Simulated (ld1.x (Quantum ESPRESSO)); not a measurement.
## Reading a pseudo-wave (Am)

Columns: radius, all-electron u(r) and pseudo u(r) of the 6d shell (level -1.08 eV) of americium in the configuration [Xe] 4f14 5d10 6s2 5f7 6p6 6d0.5 7s1.5 7p0; PBE, scalar-relativistic, TM semilocal scheme, ld1.x (Quantum ESPRESSO) 7.5.

```json
{"r (bohr)": "0.188", "all-electron": "-0.0796", "pseudo": "-0.0014"}
{"r (bohr)": "0.375", "all-electron": "-0.0267", "pseudo": "-0.0110"}
{"r (bohr)": "0.562", "all-electron": "0.1897", "pseudo": "-0.0349"}
{"r (bohr)": "0.750", "all-electron": "0.1905", "pseudo": "-0.0766"}
{"r (bohr)": "0.938", "all-electron": "0.0586", "pseudo": "-0.1353"}
{"r (bohr)": "1.125", "all-electron": "-0.1001", "pseudo": "-0.2060"}
{"r (bohr)": "1.312", "all-electron": "-0.2393", "pseudo": "-0.2819"}
{"r (bohr)": "1.500", "all-electron": "-0.3467", "pseudo": "-0.3553"}
{"r (bohr)": "1.688", "all-electron": "-0.4226", "pseudo": "-0.4189"}
{"r (bohr)": "1.875", "all-electron": "-0.4724", "pseudo": "-0.4680"}
{"r (bohr)": "2.062", "all-electron": "-0.5025", "pseudo": "-0.5015"}
{"r (bohr)": "2.250", "all-electron": "-0.5183", "pseudo": "-0.5204"}
{"r (bohr)": "2.438", "all-electron": "-0.5237", "pseudo": "-0.5271"}
{"r (bohr)": "2.625", "all-electron": "-0.5219", "pseudo": "-0.5250"}
{"r (bohr)": "2.812", "all-electron": "-0.5152", "pseudo": "-0.5173"}
{"r (bohr)": "3.000", "all-electron": "-0.5051", "pseudo": "-0.5062"}
{"r (bohr)": "3.188", "all-electron": "-0.4929", "pseudo": "-0.4932"}
{"r (bohr)": "3.375", "all-electron": "-0.4793", "pseudo": "-0.4794"}
{"r (bohr)": "3.562", "all-electron": "-0.4648", "pseudo": "-0.4648"}
{"r (bohr)": "3.750", "all-electron": "-0.4497", "pseudo": "-0.4497"}
{"r (bohr)": "3.938", "all-electron": "-0.4341", "pseudo": "-0.4341"}
{"r (bohr)": "4.125", "all-electron": "-0.4185", "pseudo": "-0.4185"}
{"r (bohr)": "4.312", "all-electron": "-0.4027", "pseudo": "-0.4027"}
{"r (bohr)": "4.500", "all-electron": "-0.3868", "pseudo": "-0.3868"}
{"r (bohr)": "4.688", "all-electron": "-0.3710", "pseudo": "-0.3710"}
{"r (bohr)": "4.875", "all-electron": "-0.3555", "pseudo": "-0.3555"}
```

(1) How many radial nodes do the two functions have?

(2) At about which radius was the pseudo-wave matched?

(3) Is the pseudo-wave norm-conserving?

Answers

(1) The all-electron 6d function has n − l − 1 = 3 (the table is too coarse to show those close to the nucleus); the pseudo-wave has 0, since the states of the same l below it are removed with the core.

(2) 3.75 bohr. The columns agree to 0.0005 from 3.19 bohr on; several derivatives are matched, so the curves merge somewhat inside the radius.

(3) Yes: the TM semilocal scheme keeps the norm inside the radius equal to the all-electron one, which fixes the energy derivative of the logarithmic derivative at the level.

Time and hardware: the run behind this took 2.8 s of wall time on one thread (processor not recorded).
